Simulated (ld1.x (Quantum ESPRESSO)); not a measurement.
**PBEsol TM dataset for Sr (Z = 38), scalar-relativistic all-electron reference.**

* Element: Sr
* Generator: ld1.x (Quantum ESPRESSO) 7.5
* Type: norm-conserving Troullier–Martins (Kleinman–Bylander form)
* Functional: PBEsol
* Relativity: scalar-relativistic
* Frozen core: [Ar] 3d10
* Valence charge: 10
* Reference configuration: 4s2 4p6 4d0.5 5s1.5 5p0
* Partial waves: 4p (bound): rc 2.35 bohr; 4d (bound): rc 3.45 bohr; 4s (bound): rc 1.40 bohr
* Local potential: the s channel
* Core correction: none

Occupied shells without a wave of their own: 5s. They enter only through the test configuration that unscreens the potential.

All-electron outer shells of the reference configuration (PBEsol, scalar-relativistic, ld1.x):

```csv
shell,level (eV),outermost node (bohr),outermost maximum (bohr)
3p,-255.29,0.19,0.43
3d,-127.40,–,0.38
4s,-40.28,0.59,1.19
4p,-22.26,0.61,1.33
5s,-3.38,1.65,3.72
5p,-1.21,1.97,4.95
4d,-1.04,0.65,2.17
```

What the tests gave:

```
Cutoffs needed           : 60 Ry and 110 Ry (the cutoffs (Ry, on a coarse ladder) from which the occupation-weighted sum of valence levels, in a spherical-Bessel basis at the reference potential, stays within 10 and 1 mRy of its value at 400 Ry) The cutoffs count occupied waves only; the empty 5p level needs 90 Ry at the loose tolerance.
Ghost test               : ghost state, extra bound levels that the all-electron valence spectrum of the same l lacks: d at -2732.8 eV; a true bound ghost makes a file unfit for plane-wave use (spherical-Bessel basis up to 400 Ry, 20 bohr box)
Largest excitation error : +983 meV (all-electron minus pseudo) for 4s2 4p6 4d0 5s0 5p2, out of 7 test configurations
```

Generation and tests took about 3.3 s on one core of a shared server CPU.
